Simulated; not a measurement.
Input:

Input:
```yaml
crystal:
  periodic: [false, false, false]
  atoms:
    - {symbol: Ge, position_ang: [0.00000000, 0.00000000, 0.00000000]}
    - {symbol: O, position_ang: [-0.00000000, -0.00000000, -1.65214308]}
    - {symbol: O, position_ang: [0.00000000, 0.00000000, 1.65214308]}
basis:
  gaussian:
    orbitals: def2-TZVPD
hamiltonian:
  xc: {name: wB97M-V}
total_charge: 1
magnetization: {spin_polarized: true, initial_magnetization: 1}
output: {forces: true}
```

Task: Which total energy does the run end on?

Result: -2226.88082 Eh (wB97M-V/def2-TZVPD). The basis has 134 functions.

The program attaches cautions to this result: asymmetric forces. The energy is that of a symmetry-broken unrestricted doublet of GeO2+ (⟨S²⟩ = 0.816): although the two Ge–O bonds are equally long, the oxygens carry unequal Mulliken charges (-0.14 and -0.23 e) and the dipole moment is 1.11 D.
